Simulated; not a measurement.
All-electron atom: K V in [Ne] 3s2 3p2.5 4f0.5 (fractional occupations, a model configuration). All-electron calculation, scalar-relativistic Kohn-Sham, PBE, spin-unpolarised, spherical densities, finite nucleus; Fermi nuclear charge, rms radius 3.4349 fm. Program: a radial shooting solver on a logarithmic mesh with Libxc functionals.

Normalised radial functions P(r) = r R(r), r in bohr:

```
   r/bohr * 1s, o 2p, + 3p (the largest magnitude, 3.16, reaches the edge; | marks zero, & curves that meet)
 0.003946                             &    *
 0.005138                             &      *
  0.00669                             &       *
 0.008781                             &         *
  0.01143                             &            *
  0.01489                             &               *
  0.01939                             +o                 *
  0.02545                             +o                    *
  0.03314                             |+o                      *
  0.04315                             |+o                        *
  0.05618                             |+  o                      *
  0.07316                             | +  o                    *
  0.09603                             |  +   o              *
    0.125                             |  +      o      *
   0.1628                             |   +      *o
    0.212                             |   + *       o
   0.2783                             | * +         o
   0.3624                             |*+          o
   0.4718                            +*         o
   0.6144                         +   *     o
   0.8064                      +      *  o
     1.05                     +       *o
    1.367                      +      &
     1.78                        +    &
    2.337                           + &
    3.043                            +&
    3.963                             &
     5.16                             &
    6.773                             &
    8.819                             &
    11.48                             &
```

1s: eigenvalue -3596.1 eV, 0 radial nodes, <r> = 0.0810 bohr, 90 % of the charge inside 0.145 bohr. 2p: eigenvalue -350.86 eV, 0 radial nodes, <r> = 0.349 bohr, 90 % of the charge inside 0.576 bohr. 3p: eigenvalue -75.908 eV, 1 radial node at r = 0.445 bohr, <r> = 1.22 bohr, 90 % of the charge inside 1.84 bohr.

Cost: the run behind this took 0.09 s of wall time on one thread of Arm Neoverse N1. The host was shared with other jobs.
